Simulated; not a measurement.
**Nudged elastic band run: H₂C₁₉**

The input (input.yaml):

```yaml
crystal:
  lattice:
    - [7.398, 0.0, 0.0]
    - [-3.699, 6.406856, 0.0]
    - [0.0, 0.0, 11.0]
  atoms:
    - { symbol: C, position: [-0.00391025, 0.0112375, 0.08062892] }
    - { symbol: C, position: [0.21906766, 0.12396497, 0.07892969] }
    - { symbol: C, position: [-0.00874019, 0.3409765, 0.09031008] }
    - { symbol: C, position: [0.21347909, 0.44595049, 0.12189011] }
    - { symbol: C, position: [-0.00304756, 0.67898441, 0.08656508] }
    - { symbol: C, position: [0.21757601, 0.79365162, 0.09037805] }
    - { symbol: C, position: [0.32919061, 0.01064486, 0.07897101] }
    - { symbol: C, position: [0.55216298, 0.12337393, 0.08067479] }
    - { symbol: C, position: [0.33067943, 0.34096288, 0.09031932] }
    - { symbol: C, position: [0.55130045, 0.45563428, 0.08653898] }
    - { symbol: C, position: [0.33477377, 0.68864821, 0.12194214] }
    - { symbol: C, position: [0.55700285, 0.79364809, 0.09036253] }
    - { symbol: C, position: [0.66238088, 0.0106312, 0.07895298] }
    - { symbol: C, position: [0.88586587, 0.12397975, 0.07891699] }
    - { symbol: C, position: [0.66227857, 0.34360945, 0.08193972] }
    - { symbol: C, position: [0.8853025, 0.45563394, 0.08655336] }
    - { symbol: C, position: [0.66295102, 0.67898529, 0.08656334] }
    - { symbol: C, position: [0.88596542, 0.79099476, 0.08194151] }
    - { symbol: C, position: [0.27413021, 0.5672429, 0.24018527] }
    - { symbol: H, position: [0.39957771, 0.56722716, 0.29188714] }
    - { symbol: H, position: [0.14862305, 0.5670835, 0.29191278] }
basis:
  ecutwfc: 420.0
kpoints:
  mp_grid: { grid: [2, 2, 1] }
hamiltonian:
  xc: pbe
scf:
  occupations: { method: gaussian, width: 0.02 }
  lower_state_search: "off"
neb:
  images: 5
  f_tol: 0.05
  initial_path: linear
  max_iterations: 39
  final_atoms:
    - { symbol: C, position: [-0.00428579, 0.0106312, 0.07895298] }
    - { symbol: C, position: [0.2191992, 0.12397975, 0.07891699] }
    - { symbol: C, position: [-0.0043881, 0.34360945, 0.08193972] }
    - { symbol: C, position: [0.21863583, 0.45563394, 0.08655336] }
    - { symbol: C, position: [-0.00371565, 0.67898529, 0.08656334] }
    - { symbol: C, position: [0.21929875, 0.79099476, 0.08194151] }
    - { symbol: C, position: [0.32942308, 0.0112375, 0.08062892] }
    - { symbol: C, position: [0.55240099, 0.12396497, 0.07892969] }
    - { symbol: C, position: [0.32459314, 0.3409765, 0.09031008] }
    - { symbol: C, position: [0.54681242, 0.44595049, 0.12189011] }
    - { symbol: C, position: [0.33028577, 0.67898441, 0.08656508] }
    - { symbol: C, position: [0.55090934, 0.79365162, 0.09037805] }
    - { symbol: C, position: [0.66252394, 0.01064486, 0.07897101] }
    - { symbol: C, position: [0.88549631, 0.12337393, 0.08067479] }
    - { symbol: C, position: [0.66401276, 0.34096288, 0.09031932] }
    - { symbol: C, position: [0.88463378, 0.45563428, 0.08653898] }
    - { symbol: C, position: [0.6681071, 0.68864821, 0.12194214] }
    - { symbol: C, position: [0.89033618, 0.79364809, 0.09036253] }
    - { symbol: C, position: [0.60746354, 0.5672429, 0.24018527] }
    - { symbol: H, position: [0.73291104, 0.56722716, 0.29188714] }
    - { symbol: H, position: [0.48195638, 0.5670835, 0.29191278] }
  order_check: true
```

Launched with:

```bash
$ dft run input.yaml --threads 1 --pin off --max-ram 3072MiB --backend cpu --events-out ev --progress --plain --runs-dir out
```

Output, in part (warnings, iteration lines):

```
NEB end point (image 0): max|allowed force component| = 7.974e-3 eV/Å (the criterion of neb.relax_end_points is 1.000e-2)
NEB end point (image 6): max|allowed force component| = 7.975e-3 eV/Å (the criterion of neb.relax_end_points is 1.000e-2)
NEB iter   1: max|band force component| = 4.967e0 eV/Å  barrier→ = 5.9378 eV  barrier← = 5.9378 eV  Δτ_max = 0.1937 Å  (65 SCF iters)
NEB iter   2: max|band force component| = 1.835e0 eV/Å  barrier→ = 4.1068 eV  barrier← = 4.1068 eV  Δτ_max = 0.1825 Å  (55 SCF iters)
NEB iter   3: max|band force component| = 1.057e0 eV/Å  barrier→ = 3.6053 eV  barrier← = 3.6053 eV  Δτ_max = 0.1997 Å  (53 SCF iters)
NEB iter   4: max|band force component| = 1.096e0 eV/Å  barrier→ = 3.4263 eV  barrier← = 3.4263 eV  Δτ_max = 0.0997 Å  (66 SCF iters)
NEB iter   5: max|band force component| = 3.722e0 eV/Å  barrier→ = 4.3002 eV  barrier← = 4.3002 eV  Δτ_max = 0.0537 Å  (62 SCF iters)
NEB iter   6: max|band force component| = 7.165e-1 eV/Å  barrier→ = 3.3436 eV  barrier← = 3.3436 eV  Δτ_max = 0.0707 Å  (53 SCF iters)
NEB iter   7: max|band force component| = 6.382e-1 eV/Å  barrier→ = 3.2669 eV  barrier← = 3.2669 eV  Δτ_max = 0.1009 Å  (44 SCF iters)
NEB iter   8: max|band force component| = 6.344e-1 eV/Å  barrier→ = 3.2788 eV  barrier← = 3.2788 eV  CI = image 4  Δτ_max = 0.1012 Å  (50 SCF iters)
[... lines left out ...]
NEB iter  39: max|band force component| = 2.069e0 eV/Å  barrier→ = 1.5459 eV  barrier← = 1.5459 eV  CI = image 1  Δτ_max = 0.1023 Å  (46 SCF iters)
Error: NEB band did not converge after 39 iterations: max|band force component| = 2.07e0 eV/Å (threshold 5.0e-2); raise `neb.max_iterations` in a new run, which can start from the last band evaluated (`neb.initial_path`, with `crystal.atoms` and `neb.final_atoms` set to its first and last images), …
```

The run ended unconverged. The band didn't meet its force threshold, so its energies are provisional: the largest band force was still 2.07 eV/Å, and over the last iterations the top moved between 1.55 and 1.91 eV. Neighbouring images lie up to 1.9 Å apart, so the band is torn or far too coarse. Limits of this set-up: coarse k mesh, slab without dipole correction.

Final band (atoms are numbered from 1 in the order of the input):

```tsv
image	path coordinate (Å)	energy (eV)	C4–C19 (Å)	C11–C19 (Å)	C10–C19 (Å)
0	0.00	0.00	1.52	1.52	3.07
1	1.56	1.55	1.77	1.49	3.03
2	3.45	0.56	2.74	1.56	3.22
3	5.35	1.16	3.30	2.43	3.28
4	7.06	0.26	3.17	2.53	2.68
5	8.78	1.50	3.02	2.86	1.66
6	10.49	0.00	3.07	3.07	1.52
```

Time of the run: 25 min on 1 thread of Arm Neoverse V1, on a shared host, peak memory 0.87 GiB.
